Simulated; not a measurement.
Counterpoise correction, worked out

The pair of CH$_{3}$I (SMILES CI, atoms 1–5) and C$_{3}$H$_{6}$ (SMILES C1CC1, atoms 6–14), both closed shells, in one local arrangement (a lower one may exist), relaxed at PBE0-D4/def2-TZVP:

C1  (-0.205, -0.086, -2.606)
I2  (-0.248, 2.014, -2.259)
H3  (-0.122, -0.570, -1.637)
H4  (-1.130, -0.354, -3.106)
H5  (0.656, -0.297, -3.232)
C6  (0.170, 0.305, 2.196)
C7  (0.837, -0.254, 0.979)
C8  (-0.657, -0.293, 1.102)
H9  (0.261, -0.245, 3.125)
H10  (0.152, 1.381, 2.312)
H11  (1.380, -1.185, 1.079)
H12  (1.270, 0.449, 0.277)
H13  (-1.235, 0.384, 0.484)
H14  (-1.129, -1.250, 1.286)
(Å)

Computed with an electronic-structure code (basis: def2-TZVPPD); correlated methods freeze the cores. Filled d shells of the heavier atoms are correlated. Core potentials replace the inner electrons of the atoms past krypton. The def2 sets are not built for correlating such inner shells, so the correlated values are less sure here.

MP2 total energies in eV:

| system | geometry | basis functions | energy |
| --- | --- | --- | --- |
| pair | pair | all | -12370.35739 |
| CH$_{3}$I | as in the pair | all (partner as ghosts) | -9169.58923 |
| C$_{3}$H$_{6}$ | as in the pair | all (partner as ghosts) | -3200.65395 |
| CH$_{3}$I | as in the pair | its own | -9169.54813 |
| C$_{3}$H$_{6}$ | as in the pair | its own | -3200.64518 |
| CH$_{3}$I | free (PBE0-D4 minimum) | its own | -9169.54832 |
| C$_{3}$H$_{6}$ | free (PBE0-D4 minimum) | its own | -3200.64522 |

Work out the interaction energy with and without the counterpoise correction, the superposition error, and the binding energy from the relaxed fragments.

Without correction: -12370.35739 − (-9169.54813) − (-3200.64518) = -0.16408 eV.
With correction (each fragment in the whole basis): -12370.35739 − (-9169.58923) − (-3200.65395) = -0.11421 eV = -2.63 kcal/mol.
The superposition error is the difference, 0.04987 eV, 30 % of the uncorrected value: each fragment borrows its partner's functions.
Deformation from the free shapes: 0.00019 eV for CH$_{3}$I and 0.00004 eV for C$_{3}$H$_{6}$.
Binding energy from relaxed fragments: -0.11421 + 0.00019 + 0.00004 = -0.11398 eV = -2.63 kcal/mol (electronic, without zero-point energy; negative means bound). For comparison, the corrected interaction energy by CCSD(T) at an estimated basis limit (MP2 extrapolated from triple and quadruple zeta, plus CCSD(T) − MP2 in triple zeta) is -0.114 eV.

T1 diagnostic: at most 0.008.

For scale, one of the runs: CCSD(T)/def2-TZVPPD, 360 basis functions (an equivalent command: `dft run in.yaml --threads 3 --backend cuda`). Hardware: 3 CPU threads and a share of one NVIDIA H100, shared host. Wall time 10 s; peak host memory 0.87 GiB.
